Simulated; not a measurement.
A set of 12 reactions (atomization), with CCSD(T)/CBS values in kJ/mol:

| reaction | ΔE |
| --- | --- |
| `[AlH2][CH]1N[SiH2]1` → Al• + C• + 6 H• + N• + Si• | 3133.9 |
| `[Cl][Al]1[CH2][GaH]1` → Al• + C• + Cl• + Ga• + 3 H• | 2040.8 |
| `CO/C(S)=C/N` → 3 C• + 7 H• + N• + O• + S• | 4939.7 |
| `C=C(F)B(S)Cl` → B• + 2 C• + Cl• + F• + 3 H• + S• | 3549.2 |
| `C[SiH2]OB[SiH3]` → B• + C• + 9 H• + O• + 2 Si• | 4923.1 |
| `FC1N=C=N1` → 2 C• + F• + H• + 2 N• | 2289.7 |
| `O=C1CCCCC1` → 6 C• + 10 H• + O• | 7253.2 |
| `[CH3][SbH][OH]` → C• + 5 H• + O• + Sb• | 2588.2 |
| `C[CH2][Al]([Cl])[Br]` → Al• + Br• + 2 C• + Cl• + 5 H• | 3627.5 |
| `Cl[SiH2][SiH]1CC1` → 2 C• + Cl• + 7 H• + 2 Si• | 4158.0 |
| `N=C1N[SiH2]O1` → C• + 4 H• + 2 N• + O• + Si• | 3510.5 |
| `[NH2][In]([Cl])[Cl]` → 2 Cl• + 2 H• + In• + N• | 1713.1 |

Program: an electronic-structure code. Geometries: PBE0-D4/def2-TZVP. ΔE: electronic, gas phase. CBS: MP2 limit from def2 TZ/QZ plus the TZ coupled-cluster correction, frozen cores. This one scheme is used for every species, atoms too. DFT in def2-TZVPP. B3LYP here is the variant with VWN-RPA as its local correlation; programs differ in this. No spin–orbit coupling; open shells (•) take unrestricted orbitals. Spin–orbit coupling would lower the free atoms: a little for Al, B, C, Cl, F, O, S, Si; clearly for Br, Ga; strongly for In. def2 core potentials past Kr. For Br, Ga, In, Sb outer-core shells are correlated without core-valence functions, so the limit isn't a true one: a few kJ/mol of doubt a bond, and 10 to 20 or more in all where bonds break to atoms. Scalar relativity is left out up to krypton. One conformer a species, not always the lowest.

Give the mean, mean absolute and largest difference (level minus CCSD(T)/CBS, kJ/mol) for: PBE-D4, PBE0-D4, ωB97X-V, ωB97M-V, PBE, B3LYP, HF/def2-TZVPP, MP2/def2-TZVPP, SCS-MP2/def2-TZVPP, CCSD/def2-TZVPP, CCSD(T)/def2-TZVPP, HF/def2-QZVPP, MP2/def2-QZVPP, MP2/CBS(def2). (An estimate is asked.)

The program gave:
```
             level     mean  mean absolute  largest
            PBE-D4     87.6           87.6    209.4
           PBE0-D4     13.9           33.3     84.7
           ωB97X-V     17.6           19.4     36.5
           ωB97M-V     14.1           20.5     40.7
               PBE     65.4           69.6    199.6
             B3LYP    -42.6           42.6    -72.9
     HF/def2-TZVPP  -1051.0         1051.0  -1862.2
    MP2/def2-TZVPP    -36.2           43.3    -87.7
SCS-MP2/def2-TZVPP    -58.4           58.4    -85.6
   CCSD/def2-TZVPP   -167.8          167.8   -264.8
CCSD(T)/def2-TZVPP   -103.7          103.7   -159.4
     HF/def2-QZVPP  -1045.3         1045.3  -1856.2
    MP2/def2-QZVPP     25.2           35.8     77.2
     MP2/CBS(def2)     67.4           67.4    127.8
```

The largest T1 diagnostic in the set is 0.018, for Al• (customary mark 0.045).

CCSD(T)/CBS is a level of theory with its own doubt, and the functionals carry their triple-zeta basis error, so these figures describe this set and don't rank the functionals.

Wall times of runs on species here (6 to 17 atoms): PBE-D4/def2-TZVPP single point (12 runs), 1.8 to 8.5 s each on 2 to 4 threads, plus one NVIDIA H100 GPU for 2 of the runs; wB97X-V/def2-TZVPP single point (12 runs), 2.4 to 18 s each on 2 to 4 threads, plus one NVIDIA H100 GPU for 2 of the runs; B97M-V/def2-TZVPP single point (9 runs), 5.5 to 20 s each on 2 to 4 threads, plus one NVIDIA H100 GPU for one of the runs; MP2/def2-QZVPP single point (12 runs), 3.6 to 51 s each on 2 to 4 threads, plus one NVIDIA H100 GPU for 2 of the runs; PBE0-D4/def2-TZVP relaxation (12 runs), 14 to 98 s each on 2 to 4 threads, plus one NVIDIA H100 GPU for 2 of the runs; PBE0-D4/def2-TZVP vibrational analysis (8 runs), 72 s to 5.9 min each on 2 to 4 threads. They ran on various AMD EPYC, Arm Neoverse and Intel Xeon processors (where recorded). Some hosts and some GPUs were shared with other jobs. The program was a development build.
